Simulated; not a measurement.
Reactions of C$_{2}$H$_{8}$Si (`C[SiH2]C`).

Gas-phase electronic energies from the program, PBE0-D4/def2-TZVP geometries. CBS: MP2 limit from def2 TZ/QZ plus the TZ coupled-cluster correction, frozen cores. This one scheme is used for every species, atoms too. No spin–orbit coupling; open shells (•) take unrestricted orbitals. For Ge outer-core shells are correlated without core-valence functions, so the limit isn't a true one: a few kJ/mol of doubt a bond, and 10 to 20 or more in all where bonds break to atoms. Scalar relativity is left out up to krypton. Each species was taken in one conformer, which may not be the lowest. Close contacts that the SMILES don't draw, and that count in the energies: Al···F 2.01 Å in `CB(F)[NH][AlH2]`.

```
                                                                                      reaction  CCSD/CBS(def2) (kJ/mol)  CCSD(T)/CBS(def2) (kJ/mol)
`C[SiH2]C` + `C[SiH](C)N(C(C)(C)C)[Si](C)(C)C` → `C[SiH](C)N([SiH](C)C)[Si](C)(C)C` + `CC(C)C`                     -171                        -165
                                   `C[SiH2]C` + `[BH2][GeH2][OH]` → `C[SiH2][GeH2][OH]` + `BC`                      -25                         -27
                                                                  `C[SiH2]C` → H• + `C[SiH]C`•                      413                         414
                                     `C[SiH2]C` + `O[SiH2]B(O)F` → `CO[SiH2]B(O)F` + `C[SiH3]`                       88                          88
                                `C[SiH2]C` + `CB(F)[NH][AlH2]` → `C[SiH](C)[NH][AlH2]` + `CBF`                       59                          60
```

Largest T1 diagnostic: 0.013, for `O[SiH2]B(O)F`.

Wall-clock times of runs on species here (7 to 37 atoms): PBE0-D4/def2-TZVP relaxation (14 runs), 2.9 s to 4 min each on 2 to 11 threads, plus one NVIDIA H100 GPU for 2 of the runs; PBE0-D4/def2-TZVP vibrational analysis (10 runs), 18 s to 5.6 min each on 2 to 4 threads. They ran on various AMD EPYC, Arm Neoverse and Intel Xeon processors (where recorded). Some hosts were shared, and the program was a development build.
